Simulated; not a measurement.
Pu3+, configuration [Rn] 5f4.75 6f0.25 (fractional occupations, a model configuration). Method: Dirac Kohn-Sham, exchange-only LDA, spin-unpolarised, spherical densities, finite nucleus; open shells fill j = l - 1/2 first; Fermi nuclear charge, rms radius 5.8948 fm; computed with a radial shooting solver on a logarithmic mesh with Libxc functionals.

Normalised radial functions P(r) = r R(r) (large component), r in bohr:

```
   r/bohr * 5d5/2, o 6p1/2, + 6p3/2 (the largest magnitude, 1.25, reaches the edge; | marks zero, & curves that meet)
 0.003255                             &o
  0.00382                             &o
 0.004519                             &o
 0.005303                             *&
 0.006273                             *+o
 0.007361                             *+o
 0.008708                             *+o
  0.01022                             *+ o
  0.01209                             * +o
  0.01419                             |*+o
  0.01678                             |* +o
  0.01985                             |* +o
   0.0233                             | *+o
  0.02756                             |  *&
  0.03234                             |  &+
  0.03825                             | o+ *
  0.04489                             |o +  *
   0.0531                            o|+      *
  0.06232                           o +        *
  0.07372                         o + |         *
  0.08651                        o+   |          *
   0.1023                        &    |         *
   0.1201                        +o   |      *
   0.1421                          + o|  *
   0.1667                          *  + o
   0.1972                    *        |  +  o
   0.2314               *             |     + o
   0.2738              *              |     o+
   0.3213                *            |  o +
     0.38                       *  o  |+
    0.446                    o   +    |   *
   0.5276                  o +        |              *
   0.6241                   +o        |                      *
   0.7323                      +   o  |                          *
   0.8663                            +|    o                    *
    1.017                             |      +     o        *
    1.203                             |             + *  o
    1.411                             |         *       +  o
    1.669                             |    *             &
    1.959                             |  *           o +
    2.318                             |*        o  +
     2.72                             *     o  +
    3.217                             *  o +
    3.775                             *o+
    4.466                             &+
    5.241                             &
      6.2                             &
    7.275                             &
    8.606                             &
     10.1                             &
    11.95                             &
    14.02                             &
    16.58                             &
```

5d5/2: eigenvalue -129.41 eV, 2 radial nodes at r = 0.154, 0.418 bohr, <r> = 0.855 bohr, 90 % of the charge inside 1.24 bohr. 6p1/2: eigenvalue -56.081 eV, 4 radial nodes at r = 0.0505, 0.149, 0.347, 0.781 bohr, <r> = 1.55 bohr, 90 % of the charge inside 2.22 bohr. 6p3/2: eigenvalue -45.299 eV, 4 radial nodes at r = 0.0606, 0.170, 0.389, 0.877 bohr, <r> = 1.77 bohr, 90 % of the charge inside 2.54 bohr.

The calculation behind this needed 0.27 s on one thread (processor not recorded).
